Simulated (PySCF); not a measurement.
F2O2W, charge -1, doublet, geometry from GFN2-xTB (such geometries of metal compounds can be far from the true shape) (the multiplicity is a formal guess) (core potentials on W); PySCF with HF/def2-SVP.

A correct input:

PySCF was given this input:
```python
from pyscf import gto, scf

mol = gto.Mole()
mol.atom = '''
W 
O  1 1.701523
O  1 1.701523 2 117.412438
F  1 2.022298 3 114.094829 2 -137.367798
F  1 2.022298 3 114.094829 2 137.367799
'''
mol.basis = 'def2-svp'
mol.ecp = {'W': 'def2-svp'}
mol.charge = -1
mol.spin = 1
mol.verbose = 4
mol.build()

mf = scf.UHF(mol)
mf.kernel()
```

It converges to -414.90477 Eh.

Edit:
```diff
 mf = scf.UHF(mol)
+mf.max_cycle = 4
 mf.kernel()
```

Task: Predict the outcome of the edited job.

Result: max_cycle is too small for the SCF. The run doesn't converge: `SCF not converged.`.

Edit:
```diff
 mol.basis = 'def2-svp'
-mol.ecp = {'W': 'def2-svp'}
 mol.charge = -1
```

Task: What happens when this is run?

Result: The core potential that belongs to the basis was left out. The run ends without an error, but with the wrong result: -2830.10833 Eh against -414.90477 Eh for the correct input (-2415.20 Eh). Signs: nuclear repulsion 794.26 Eh in place of 213.09 Eh; electrons (alpha, beta) 55, 54 in place of 25, 24; <S^2> 0.79 in place of 0.77.

Edit:
```diff
 mol.charge = -1
-mol.spin = 1
 mol.build()
```

Task: What happens when this is run?

Result: spin was left out for an open shell. The program stops before any SCF cycle: `RuntimeError: Electron number 49 and spin 0 are not consistent`.

Edit:
```diff
 mol.charge = -1
-mol.spin = 1
+mol.spin = 2
 mol.build()
```

Task: Predict the outcome of the edited job.

Result: spin was given the multiplicity 2S+1, but PySCF reads 2S. The program stops before any SCF cycle: `RuntimeError: Electron number 49 and spin 2 are not consistent`.
